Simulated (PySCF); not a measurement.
## Atomic charges by several schemes

Compound: C6H7NSi2.
Structure used (GFN2-xTB), in Å, numbered top down from 1:
```xyz
16
C6H7NSi2 angstrom
C      4.918   -0.532    0.715
C      3.742   -0.491    0.454
C      2.417   -0.446    0.160
C      1.234   -0.409   -0.111
Si    -0.582   -0.327   -0.464
C     -1.189   -2.027   -0.038
C     -1.596   -3.119    0.258
Si    -1.609    1.303    0.811
N     -2.395    2.337   -0.327
H      5.942   -0.569    0.940
H     -0.687   -0.207   -1.933
H     -1.948   -4.079    0.511
H     -0.653    1.999    1.696
H     -2.703    0.821    1.659
H     -1.869    2.719   -1.096
H     -3.030    3.038    0.020
```

Density: PBE0/pcSseg-1 (PySCF); schemes: Mulliken, IAO, Hirshfeld and ESP-fitted. Isolated species at its GFN2-xTB geometry (one conformer only).

**Question.** Do the Mulliken, IAO, Hirshfeld and ESP-fitted schemes agree on where the charge is lowest?

**Answer.** All schemes agree: Mulliken N9 (-0.633); IAO N9 (-0.838); Hirshfeld N9 (-0.319); ESP-fitted N9 (-1.020).

**Question.** For which atoms does the sign change between the 4 schemes (beyond +0.03 e in one, beyond −0.03 e in another)?

**Answer.** C2 and C3. Atomic charges aren't observables, and each scheme defines them in its own way.

**Question.** At which atom do the 4 schemes differ most?

**Answer.** At N9: from -1.020 (ESP-fitted) to -0.319 e (Hirshfeld), 0.701 e apart.

**Question.** Give the atomic charges in each scheme.

**Answer.** In e:

```json
{"atom": "C1", "environment": "terminal alkyne carbon", "Mulliken": "-0.425", "IAO": "-0.189", "Hirshfeld": "-0.069", "ESP-fitted": "-0.420"}
{"atom": "C2", "environment": "alkyne carbon", "Mulliken": "+0.235", "IAO": "-0.026", "Hirshfeld": "-0.033", "ESP-fitted": "+0.146"}
{"atom": "C3", "environment": "alkyne carbon", "Mulliken": "+0.227", "IAO": "-0.019", "Hirshfeld": "-0.028", "ESP-fitted": "-0.062"}
{"atom": "C4", "environment": "alkyne carbon", "Mulliken": "-0.410", "IAO": "-0.299", "Hirshfeld": "-0.132", "ESP-fitted": "-0.166"}
{"atom": "Si5", "environment": "SiH silicon", "Mulliken": "+0.573", "IAO": "+0.637", "Hirshfeld": "+0.310", "ESP-fitted": "+0.283"}
{"atom": "C6", "environment": "alkyne carbon", "Mulliken": "-0.179", "IAO": "-0.314", "Hirshfeld": "-0.156", "ESP-fitted": "-0.125"}
{"atom": "C7", "environment": "terminal alkyne carbon", "Mulliken": "-0.196", "IAO": "-0.185", "Hirshfeld": "-0.083", "ESP-fitted": "-0.348"}
{"atom": "Si8", "environment": "SiH2 silicon", "Mulliken": "+0.485", "IAO": "+0.637", "Hirshfeld": "+0.298", "ESP-fitted": "+0.592"}
{"atom": "N9", "environment": "silicon-bound nitrogen", "Mulliken": "-0.633", "IAO": "-0.838", "Hirshfeld": "-0.319", "ESP-fitted": "-1.020"}
{"atom": "H10", "environment": "alkyne hydrogen", "Mulliken": "+0.059", "IAO": "+0.212", "Hirshfeld": "+0.101", "ESP-fitted": "+0.319"}
{"atom": "H11", "environment": "Si–H hydrogen", "Mulliken": "-0.039", "IAO": "-0.087", "Hirshfeld": "-0.059", "ESP-fitted": "-0.020"}
{"atom": "H12", "environment": "alkyne hydrogen", "Mulliken": "+0.065", "IAO": "+0.204", "Hirshfeld": "+0.099", "ESP-fitted": "+0.305"}
{"atom": "H13", "environment": "Si–H hydrogen", "Mulliken": "-0.085", "IAO": "-0.146", "Hirshfeld": "-0.090", "ESP-fitted": "-0.156"}
{"atom": "H14", "environment": "Si–H hydrogen", "Mulliken": "-0.070", "IAO": "-0.111", "Hirshfeld": "-0.074", "ESP-fitted": "-0.103"}
{"atom": "H15", "environment": "N–H hydrogen", "Mulliken": "+0.195", "IAO": "+0.259", "Hirshfeld": "+0.115", "ESP-fitted": "+0.370"}
{"atom": "H16", "environment": "N–H hydrogen", "Mulliken": "+0.197", "IAO": "+0.264", "Hirshfeld": "+0.120", "ESP-fitted": "+0.405"}
```

Mean size of the charges over all atoms: ESP-fitted 0.302 e, IAO 0.277 e, Mulliken 0.255 e, Hirshfeld 0.130 e. Each set sums to the total charge, 0, to within 0.001 e. The Hirshfeld scheme divides the density at each point in proportion to the densities of the neutral, spherically averaged free atoms. The IAO scheme projects the occupied orbitals on a minimal set of polarised atomic orbitals and counts the electrons in each atom's part of it.

**Question.** How many electrons does the IAO scheme count on Si8?

**Answer.** Z − q = 14 − (+0.637) = 13.363.

**Question.** How closely do the schemes follow one another over all atoms?

**Answer.** Correlation coefficient and root-mean-square difference: IAO with Hirshfeld 0.99, 0.200 e; IAO with ESP-fitted 0.92, 0.155 e; Mulliken with IAO 0.91, 0.147 e; Mulliken with Hirshfeld 0.88, 0.189 e; Hirshfeld with ESP-fitted 0.88, 0.256 e; Mulliken with ESP-fitted 0.86, 0.198 e.

Run time: the PBE0/pcSseg-1 NMR shielding run behind this (16 atoms in its input) took 63 s of wall time on one thread of Arm Neoverse N1, with a peak memory of 0.9 GiB. The host was shared with other jobs, which can slow a run.
